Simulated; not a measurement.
Cost and result for the atomization energy of CH₅NOSeSi (`O[Si]1([SeH])CN1`) (10 atoms, 10 bonds).

Cartesian coordinates in Å:
```
O 1.6204 1.1250 -0.4727
Si 0.2451 0.2447 -0.3800
Se -0.4596 -0.1410 -2.4925
C -0.7181 0.3666 1.1515
N -0.0701 -0.9503 0.7605
H 2.2333 0.9080 -1.1777
H -1.2393 -1.3013 -2.0468
H -0.2550 0.9017 1.9819
H -1.8020 0.3261 1.2317
H 0.4454 -1.4793 1.4440
```

Charge 0, multiplicity 1. Correlated methods include outer-core shells of Se, which these sets cover unevenly. Scalar relativity is left out up to krypton. The structure was optimised at the PBE0-D4/def2-TZVP level. It is one conformer, not always the lowest. Program: an electronic-structure code. All runs use 4 threads of an Arm Neoverse V1 on a shared host. Times are those of one run each, without the atoms' runs, and a repeat can differ threefold. Electronic energies, without spin–orbit coupling; frozen cores. CCSD(T)/CBS adds CCSD(T) − MP2 in def2-TZVPP to the MP2 limit, and its time is that of the two runs behind it. T1 = 0.011. With those shells the extrapolation isn't a true limit. B3LYP takes the VWN-RPA correlation (the form of Gaussian; ORCA's B3LYP/G).

CCSD(T)/CBS is a level of theory with its own doubt, some kJ/mol a heavy atom from the limit and from the frozen cores, so smaller differences don't rank the functionals.

| level | functions | atomization (kcal/mol) | difference from CCSD(T)/CBS | per bond |
| --- | --- | --- | --- | --- |
| CCSD(T)/CBS(def2) | – | 855.3 | 0.0 | 0.0 |
| B3LYP-D4/def2-TZVPP (with forces) | 253 | 850.3 | -5.0 | -0.5 |
| CCSD(T)/def2-TZVPP | 253 | 825.1 | -30.2 | -3.0 |
| ωB97M-V/def2-TZVPP (with forces) | 253 | 855.1 | -0.2 | 0.0 |
| B2PLYP/def2-TZVPP | 253 | 840.4 | -14.9 | -1.5 |
| PBE-D4/def2-TZVPP (with forces) | 253 | 873.5 | 18.2 | 1.8 |
| PBE0-D4/def2-TZVPP | 253 | 852.4 | -2.9 | -0.3 |
| r2SCAN-D4/def2-TZVPP (with forces) | 253 | 854.5 | -0.8 | -0.1 |
| ωB97X-V/def2-TZVPP | 253 | 857.3 | 2.0 | 0.2 |
| MP2/def2-QZVPP | 480 | 862.3 | 7.0 | 0.7 |

Problem. Order the runs by time, with rough figures. (An estimate is asked.)

Solution. Computed: PBE-D4/def2-TZVPP (with forces) 2.9 s; PBE0-D4/def2-TZVPP 4.2 s; r2SCAN-D4/def2-TZVPP (with forces) 6.5 s; B3LYP-D4/def2-TZVPP (with forces) 6.5 s; B2PLYP/def2-TZVPP 7.5 s; ωB97X-V/def2-TZVPP 10 s; ωB97M-V/def2-TZVPP (with forces) 15 s; MP2/def2-QZVPP 29 s; CCSD(T)/def2-TZVPP 4.5 min; CCSD(T)/CBS(def2) 5 min.

The D4 term adds +9.7 kcal/mol with B3LYP and +5.1 kcal/mol with PBE0; it sums over pairs of atoms, weighted by their polarisabilities, and B3LYP, whose exchange is more repulsive, gets the larger term. In def2-TZVPP, CCSD(T) changes the Hartree–Fock value by +252.5 kcal/mol (the triples alone add +16.5 kcal/mol) and MP2 changes it by +271.7 kcal/mol; breaking electron pairs costs correlation energy, which Hartree–Fock lacks. From PBE to PBE0 (25 % exact exchange), in def2-TZVPP and without D4, the atomization energy moves by −20.3 kcal/mol: exact exchange takes away binding that semilocal exchange gives to molecules.

For some Ge, Se and Sn compounds the MP2-based and the directly extrapolated limit differ by 10 to 25 kJ/mol.
